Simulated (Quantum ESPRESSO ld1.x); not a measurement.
Input (ld1.x (Quantum ESPRESSO 7.5)):

```
 &input
    atom='Cf',
    iswitch=1,
    rel=2,
    dft='OLYP',
    config='[Rn] 5f10 7s2 6d0 7p0',
    rel_dist='energy',
    verbosity='high',
    lsmall=.true.,
    prefix='ld1',
    max_out_wfc=37,
    file_charge='ld1.rho',
 /
```

It prints (banner and zero overlaps left out):

```
     Program LD1 v.7.5 starts

     Message from routine set_dft_from_name:
     OPTX untested! please test
     Message from routine set_dft_from_name:
     OPTX untested! please test
 classical turning point too close to mesh           7           0          -1
 classical turning point too close to mesh           7           1           1
 classical turning point too close to mesh           7           1          -2
     --------------------------- All-electron run ----------------------------

     dirac relativistic calculation

     atomic number is 98.00
     dft =OLYP   lsd =0 sic =0 latt =0  beta=0.20 tr2=1.0E-14
     Exchange-correlation= OLYP
                           (   0   3   6   3   0   0   0)
     mesh =2149 r(mesh) =  99.38811 a.u. xmin = -8.00 dx = 0.00800
     1 Ry =  13.60569312 eV, c = 137.03599908

     n l j   nl                  e(Ry)          e(Ha)          e(eV)
     Spin orbit split results
     1 0 0.5 1S 1( 2.00)   -9954.727718544   -4977.363859272-135440.9704615
     2 0 0.5 2S 1( 2.00)   -1905.756895183    -952.878447591 -25929.1434829
     2 1 0.5 2P 1( 2.00)   -1840.346847301    -920.173423650 -25039.1944442
     2 1 1.5 2P 1( 4.00)   -1452.873065349    -726.436532675 -19767.3450738
     3 0 0.5 3S 1( 2.00)    -490.640306380    -245.320153190  -6675.5014424
     3 1 0.5 3P 1( 2.00)    -461.110803103    -230.555401551  -6273.7320827
     3 1 1.5 3P 1( 4.00)    -370.310868731    -185.155434366  -5038.3360401
     4 0 0.5 4S 1( 2.00)    -129.445578571     -64.722789285  -1761.1968182
     4 1 0.5 4P 1( 2.00)    -115.937843780     -57.968921890  -1577.4147238
     4 1 1.5 4P 1( 4.00)     -91.493085069     -45.746542535  -1244.8268383
     3 2 1.5 3D 1( 4.00)    -325.181336049    -162.590668025  -4424.3174676
     3 2 2.5 3D 1( 6.00)    -307.478680859    -153.739340429  -4183.4605736
     5 0 0.5 5S 1( 2.00)     -29.438464049     -14.719232025   -400.5307079
     5 1 0.5 5P 1( 2.00)     -23.955412502     -11.977706251   -325.9299911
     5 1 1.5 5P 1( 4.00)     -17.734023173      -8.867011586   -241.2836771
     4 2 1.5 4D 1( 4.00)     -70.503099882     -35.251549941   -959.2435412
     4 2 2.5 4D 1( 6.00)     -66.118550156     -33.059275078   -899.5887032
     6 0 0.5 6S 1( 2.00)      -4.115419877      -2.057709939    -55.9931399
     5 2 1.5 5D 1( 4.00)      -9.799632874      -4.899816437   -133.3307976
     5 2 2.5 5D 1( 6.00)      -8.876427549      -4.438213775   -120.7699493
     4 3 2.5 4F 1( 6.00)     -38.435681898     -19.217840949   -522.9440929
     4 3 3.5 4F 1( 8.00)     -37.232491631     -18.616245815   -506.5738553
     6 1 0.5 6P 1( 2.00)      -2.509487081      -1.254743541    -34.1433111
     6 1 1.5 6P 1( 4.00)      -1.554066708      -0.777033354    -21.1441547
     5 3 2.5 5F 1( 6.00)      -0.351832514      -0.175916257     -4.7869252
     5 3 3.5 5F 1( 4.00)      -0.232623454      -0.116311727     -3.1650033
     7 0 0.5 7S 1( 2.00)      -0.266272673      -0.133136337     -3.6228243
     6 2 1.5 6D 1( 0.00)      -0.056156351      -0.028078176     -0.7640461
     6 2 2.5 6D 1( 0.00)      -0.029985712      -0.014992856     -0.4079764
     7 1 0.5 7P 1( 0.00)      -0.082865221      -0.041432611     -1.1274388
     7 1 1.5 7P 1( 0.00)      -0.053649218      -0.026824609     -0.7299348
     Averaged results
     1 0     1S 1( 2.00)   -9954.727718544   -4977.363859272-135440.9704615
     2 0     2S 1( 2.00)   -1905.756895183    -952.878447591 -25929.1434829
     2 1     2P 1( 6.00)   -1582.030992667    -791.015496333 -21524.6281973
     3 0     3S 1( 2.00)    -490.640306380    -245.320153190  -6675.5014424
     3 1     3P 1( 6.00)    -400.577513522    -200.288756761  -5450.1347210
     4 0     4S 1( 2.00)    -129.445578571     -64.722789285  -1761.1968182
     4 1     4P 1( 6.00)     -99.641337973     -49.820668986  -1355.6894668
     3 2     3D 1(10.00)    -314.559742935    -157.279871467  -4279.8033312
     5 0     5S 1( 2.00)     -29.438464049     -14.719232025   -400.5307079
     5 1     5P 1( 6.00)     -19.807819616      -9.903909808   -269.4991151
     4 2     4D 1(10.00)     -67.872370047     -33.936185023   -923.4506384
     6 0     6S 1( 2.00)      -4.115419877      -2.057709939    -55.9931399
     5 2     5D 1(10.00)      -9.245709679      -4.622854839   -125.7942886
     4 3     4F 1(14.00)     -37.748144602     -18.874072301   -513.5896714
     6 1     6P 1( 6.00)      -1.872540165      -0.936270083    -25.4772069
     5 3     5F 1(10.00)      -0.283713051      -0.141856525     -3.8601127
     7 0     7S 1( 2.00)      -0.266272673      -0.133136337     -3.6228243
     6 2     6D 1( 0.00)      -0.040453968      -0.020226984     -0.5504043
     7 1     7P 1( 0.00)      -0.063387886      -0.031693943     -0.8624361

     final scf error:  5.3E-15 reached in  35 iterations

     Etot =  -66239.222664 Ry,  -33119.611332 Ha, -901230.536273 eV

     Ekin =   84612.555370 Ry,   42306.277685 Ha, 1151212.462713 eV
     Encl = -174241.528011 Ry,  -87120.764006 Ha,-2370676.759401 eV
     Eh   =   24490.754472 Ry,   12245.377236 Ha,  333213.689702 eV
     Exc  =   -1101.004495 Ry,    -550.502248 Ha,  -14979.929287 eV
```

Run on one thread of a shared host, so times are rough (Intel(R) Xeon(R) Processor @ 2.60GHz): 0.86 s of CPU time, 1.3 s wall, 35 iterations on 2149 mesh points.
